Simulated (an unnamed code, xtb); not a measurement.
Final energies of GeH3(iBu) (drawn as CC(C)[CH2][GeH3]), multiplicity 1 in kcal/mol relative to the start "flat 2D drawing taken as the geometry", each level at its own relaxed geometry (xtb for GFN2-xTB, else the unnamed code in def2-TZVP; the unnamed code runs restricted). A star marks a level that ends at another structure (bonds, symmetry or shape) than B3LYP (VWN5). An optimiser finds the nearest stationary point, so a lower structure may exist.

The structure taken as zero, at B3LYP (VWN5)/def2-TZVP:

```xyz
17

Ge     2.3788    -0.0667     0.2429
C      0.5816    -0.8113    -0.1262
C     -0.6180     0.0505     0.3015
C     -1.9263    -0.7343     0.1466
C     -0.6891     1.3720    -0.4695
H      2.7314     1.1071    -0.6928
H      2.4547     0.4368     1.7002
H      3.4414    -1.1679     0.0487
H      0.5254    -1.0281    -1.1979
H      0.5448    -1.7769     0.3861
H     -0.5012     0.2892     1.3656
H     -2.0978    -1.0014    -0.9005
H     -1.9058    -1.6597     0.7269
H     -2.7829    -0.1453     0.4843
H     -0.7875     1.1894    -1.5440
H     -1.5518     1.9627    -0.1532
H      0.2025     1.9841    -0.3188
```
Charge 0, spin multiplicity 1.

```tsv
start	ends at B3LYP (VWN5) as	GFN2-xTB	PBE	B3LYP (VWN5)
flat 2D drawing taken as the geometry	same bonds (C1)	0.0	0.0	0.0
reference geometry (rough xTB geometry)	same bonds (Cs); against the zero: another conformation, C–C–C–Ge torsions 63° against 64/172°	0.0*	0.7	?
```

**Question.** Estimate the withheld B3LYP (VWN5) energies.

**Answer.** 
- reference geometry (rough xTB geometry), B3LYP (VWN5): 0.8

* reference geometry (rough xTB geometry), GFN2-xTB: same bonds (C1); against B3LYP (VWN5): Ge–H 1.50 against 1.54 Å.

flat 2D drawing taken as the geometry at B3LYP (VWN5): The run left the plane of its flat start without a push: numerical noise or an electronic solution of lower symmetry broke it.
